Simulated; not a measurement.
Neutral tennessine inside a hard spherical wall (all orbitals vanish at R), configuration held at [Rn] 5f14 6d10 7s2 7p5 and not refilled when levels cross. Calculated with a radial shooting solver on a logarithmic mesh with Libxc functionals: scalar-relativistic Kohn-Sham, LDA (Slater exchange, Perdew-Wang correlation), spin-polarised, spherical densities, finite nucleus; open shells are filled with parallel spins first (spin-orbit coupling, left out, can overturn this in heavy ions); Fermi nuclear charge, rms radius 6.13 fm (estimated from 0.836 A^(1/3) + 0.57 fm). Eigenvalues in eV for spin up, with the zero of energy where the potential of the charges vanishes at infinity; a dash marks a level that is unbound or too diffuse for the functional's potential to be trusted. A positive occupied level is held by the wall or, in an anion where self-interaction has pushed it up, behind a barrier. The pressure on the wall is -dE/dV.

R (bohr) = free: E (hartree) -52863.3887; kinetic (hartree) 73019.232; e(6p) -103.36; e(6d) -31.405; e(7s) -24.968; e(7p) -6.565; e(7d, empty) -; e(6f, empty) -; pressure (GPa) 0
R (bohr) = 12: E (hartree) -52863.3886; kinetic (hartree) 73019.233; e(6p) -103.36; e(6d) -31.403; e(7s) -24.967; e(7p) -6.563; e(7d, empty) 1.181; e(6f, empty) 3.416; pressure (GPa) 0.000329
R (bohr) = 10: E (hartree) -52863.3884; kinetic (hartree) 73019.235; e(6p) -103.34; e(6d) -31.387; e(7s) -24.951; e(7p) -6.550; e(7d, empty) 1.566; e(6f, empty) 4.459; pressure (GPa) 0.00725
R (bohr) = 7: E (hartree) -52863.3756; kinetic (hartree) 73019.340; e(6p) -102.87; e(6d) -30.922; e(7s) -24.524; e(7p) -6.158; e(7d, empty) 3.546; e(6f, empty) 7.506; pressure (GPa) 0.826
R (bohr) = 5: E (hartree) -52863.1984; kinetic (hartree) 73020.364; e(6p) -100.02; e(6d) -28.204; e(7s) -22.114; e(7p) -3.484; e(7d, empty) 10.120; e(6f, empty) 13.124; pressure (GPa) 24.3
R (bohr) = 4: E (hartree) -52862.6003; kinetic (hartree) 73023.327; e(6p) -95.148; e(6d) -23.680; e(7s) -18.043; e(7p) 2.230; e(7d, empty) 21.471; e(6f, empty) 20.422; pressure (GPa) 172
R (bohr) = 3.5: E (hartree) -52861.6726; kinetic (hartree) 73027.709; e(6p) -90.163; e(6d) -19.143; e(7s) -13.601; e(7p) 9.130; e(7d, empty) 33.877; e(6f, empty) 27.426; pressure (GPa) 531
R (bohr) = 3: E (hartree) -52859.3420; kinetic (hartree) 73038.324; e(6p) -81.225; e(6d) -10.945; e(7s) -4.582; e(7p) 23.450; e(7d, empty) 57.440; e(6f, empty) 39.772; pressure (GPa) 1910
R (bohr) = 2.5: E (hartree) -52852.7001; kinetic (hartree) 73066.820; e(6p) -64.084; e(6d) 5.844; e(7s) 16.881; e(7p) 56.968; e(7d, empty) 106.83; e(6f, empty) 64.448; pressure (GPa) 8300
R (bohr) = 1.5: E (hartree) -52739.0072; kinetic (hartree) 73471.676; e(6p) 71.021; e(6d) 173.20; e(7s) 294.19; e(7p) 429.47; e(7d, empty) 555.18; e(6f, empty) 291.45; pressure (GPa) 382000

Time and hardware: 10 timed runs behind this took 0.36 to 0.4 s of wall time each (median 0.37 s), on one thread (processor not recorded).
